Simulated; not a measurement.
The numbers below are computed, except where a source is named.
Correlation energies from several functionals, in hartree. Species: C2+ [He] 2s2; Ra [Rn] 7s2; Ag [Kr] 4d10 5s1; No+ [Rn] 5f14 7s1. Level of theory: non-relativistic Kohn-Sham, exchange-only PBE, spin-polarised, spherical densities, point nucleus (a radial shooting solver on a logarithmic mesh with Libxc functionals). Every spin shell is full or empty, so the densities are truly spherical. Functionals are evaluated on that one density, not self-consistently.

functional,C2+,Ra,Ag,No+
PW92,-0.27378,-9.1799,-4.4384,-10.933
VWN5,-0.27493,-9.2158,-4.4580,-10.976
PZ,-0.27352,-9.1911,-4.4359,-10.947
Wigner,-0.19943,-4.7317,-2.4902,-5.4695
Chachiyo,-0.26794,-9.0826,-4.3782,-10.824
PBE,-0.095496,-5.4240,-2.4693,-6.5897
PBEsol,-0.11769,-6.0684,-2.7970,-7.3324
LYP,-0.11471,-4.7541,-2.3630,-5.6230
P86,-0.10742,-6.1059,-2.7987,-7.3714
AM05,-0.24006,-8.6594,-4.1298,-10.359
OP (B88),-0.12143,-4.6585,-2.2922,-5.5441
TPSS,-0.097308,-5.4225,-2.4703,-6.5845
revTPSS,-0.10233,-5.4706,-2.5013,-6.6304
r2SCAN,-0.096423,-5.4861,-2.4877,-6.6650
Tao-Mo,-0.074140,-5.3051,-2.3831,-6.4721

Run times: 4 timed runs behind this took 0.12 to 0.51 s of wall time each, on one thread (processor not recorded).
